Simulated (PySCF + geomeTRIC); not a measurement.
Species: C₃H₃F, SMILES `CC#CF` (charge 0, multiplicity 1).

Task: Give a relaxed geometry from PySCF + geomeTRIC with PBE0-D3(BJ)/def2-TZVP.

Result: One answer among several that fit: the end point of this relaxation (other conformers can exist; outside a Z-matrix the atoms follow the SMILES, hydrogens last).
Cartesian coordinates (Å) in one orientation:
```xyz
7

C     -0.906     0.366     0.066
C      0.433    -0.179    -0.081
C      1.533    -0.627    -0.202
F      2.708    -1.108    -0.332
H     -0.976     0.995     0.956
H     -1.176     0.976    -0.799
H     -1.644    -0.434     0.159
```
